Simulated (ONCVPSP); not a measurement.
## Logarithmic derivatives: Bk (Z = 97), ONCV

berkelium (Bk), optimised norm-conserving Vanderbilt (ONCV), made with ONCVPSP 4.0.1 (PBE, scalar-relativistic). Core [Xe] 4f14 5d10 5f8, reference 6s2 6p6 6d1 7s2. Waves: 6s+7s: rc 1.85 bohr, ncon 4, nbas 8, qcut 6.3 1/bohr, 2 projectors; 6p: rc 2.80 bohr, ncon 5, nbas 10, qcut 3.8 1/bohr, 2 projectors, debl 2.2 Ha; 6d: rc 4.00 bohr, ncon 4, nbas 8, qcut 4.3 1/bohr, 2 projectors, debl 4 Ha; f scattering state at 0.26 Ha: rc 4.35 bohr, ncon 3, nbas 6, qcut 2.9 1/bohr, 1 projector. Local part: polynomial inside 1.80 bohr (lpopt 3, dvloc0 2 Ha). Core correction: Teter function, fcfact 3.75, rcfact 1.55.

The phase is arctan(r·R′/R) of the radial function R(r), unwrapped; energies in Ha, scanned from -4 to 5 Ha. A pole is an energy at which the radial function vanishes at the test radius. The pseudo phase is shifted by a multiple of π to meet the all-electron one at the reference energy, and phase errors are pseudo minus all-electron; the curves can meet again beyond the range given. Levels narrower than the energy grid can be missing from the lists of poles.

Q: For each channel, where are the poles, and over which energies does the pseudopotential scatter like the atom?

A:

```json
{"channel": "s", "radius (bohr)": "1.88", "reference energy (Ha)": "-0.17", "poles, all-electron": "-1.48", "poles, pseudo": "-1.48", "unbroken range about the reference energy with phases within 0.05 rad": "the whole range", "phase error 1 Ha above the reference energy (rad)": "-0.000"}
{"channel": "p", "radius (bohr)": "2.84", "reference energy (Ha)": "-0.98", "poles, all-electron": "-0.86, 2.31", "poles, pseudo": "-0.86, 2.31", "unbroken range about the reference energy with phases within 0.05 rad": "below 3.6", "phase error 1 Ha above the reference energy (rad)": "-0.001"}
{"channel": "d", "radius (bohr)": "4.07", "reference energy (Ha)": "-0.07", "poles, all-electron": "0.05, 1.37, 3.56", "poles, pseudo": "0.08, 3.27, 3.79", "unbroken range about the reference energy with phases within 0.05 rad": "-0.1 to 0.1", "phase error 1 Ha above the reference energy (rad)": "+2.028"}
{"channel": "f", "radius (bohr)": "4.43", "reference energy (Ha)": "0.26", "poles, all-electron": "-0.26, 0.78, 2.12, 4.08", "poles, pseudo": "0.75, 1.85, 3.57", "unbroken range about the reference energy with phases within 0.05 rad": "-0.2 to 0.9", "phase error 1 Ha above the reference energy (rad)": "-1.704"}
```

Note: no bound ghost flagged; GHOST(+) flagged for d at 103.2 eV, s at 354.6 eV.

Phases in the s channel:

```csv
E (Ha),all-electron,pseudo
-3.98,1.171,1.171
-3.74,1.115,1.114
-3.50,1.028,1.028
-3.26,0.881,0.881
-3.02,0.594,0.594
-2.78,-0.007,-0.007
-2.54,-0.748,-0.748
-2.30,-1.160,-1.160
-2.06,-1.360,-1.360
-1.82,-1.473,-1.473
-1.58,-1.547,-1.547
-1.34,-1.602,-1.602
-1.10,-1.646,-1.646
-0.86,-1.685,-1.685
-0.62,-1.721,-1.721
-0.38,-1.758,-1.758
-0.14,-1.796,-1.796
0.10,-1.839,-1.839
0.34,-1.890,-1.890
0.58,-1.952,-1.952
0.82,-2.035,-2.035
1.06,-2.149,-2.149
1.30,-2.318,-2.319
1.54,-2.578,-2.579
1.78,-2.962,-2.964
2.02,-3.411,-3.415
2.26,-3.785,-3.789
2.50,-4.036,-4.039
2.74,-4.198,-4.200
2.98,-4.306,-4.309
3.22,-4.383,-4.386
3.46,-4.440,-4.442
3.70,-4.484,-4.487
3.94,-4.520,-4.522
4.18,-4.548,-4.551
4.42,-4.573,-4.575
4.66,-4.593,-4.596
4.90,-4.611,-4.614
```

The ONCVPSP run behind this took 6.3 s of wall time on one thread (processor not recorded).
